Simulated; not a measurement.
Results of a calculation; reference values are marked as such.
All-electron atom: the einsteinium ion Es21+ in [Kr] 4d10 4f14 5p6 5d10 5f2 (not the ground configuration). Level of theory: scalar-relativistic Kohn-Sham, PBEsol, spin-polarised, spherical densities, finite nucleus; open shells are filled with parallel spins first (spin-orbit coupling, left out, can overturn this in heavy ions); Fermi nuclear charge, rms radius 5.85 fm (estimated from 0.836 A^(1/3) + 0.57 fm) (a radial shooting solver on a logarithmic mesh with Libxc functionals).

Normalised radial functions P(r) = r R(r), r in bohr:

| r | 5p up |
|---|---|
| 0.002254 | 0.0282 |
| 0.002935 | 0.0423 |
| 0.003852 | 0.0636 |
| 0.005056 | 0.0946 |
| 0.006637 | 0.1385 |
| 0.008642 | 0.1959 |
| 0.01134 | 0.2708 |
| 0.01489 | 0.3563 |
| 0.01954 | 0.4359 |
| 0.02545 | 0.4761 |
| 0.0334 | 0.4303 |
| 0.04384 | 0.2455 |
| 0.05755 | -0.0865 |
| 0.07494 | -0.4553 |
| 0.09836 | -0.6534 |
| 0.1291 | -0.4112 |
| 0.1695 | 0.2620 |
| 0.2207 | 0.8572 |
| 0.2896 | 0.7368 |
| 0.3802 | -0.2390 |
| 0.499 | -1.2826 |
| 0.6498 | -1.5164 |
| 0.8529 | -0.9730 |
| 1.119 | -0.3491 |
| 1.469 | -0.0644 |
| 1.913 | -0.0057 |
| 2.511 | -0.0002 |

5p up: eigenvalue -728.74 eV, 3 radial nodes at r = 0.0541, 0.154, 0.360 bohr, <r> = 0.628 bohr, 90 % of the charge inside 0.883 bohr.

Cost: the run behind this took 0.29 s of wall time on one thread (processor not recorded).
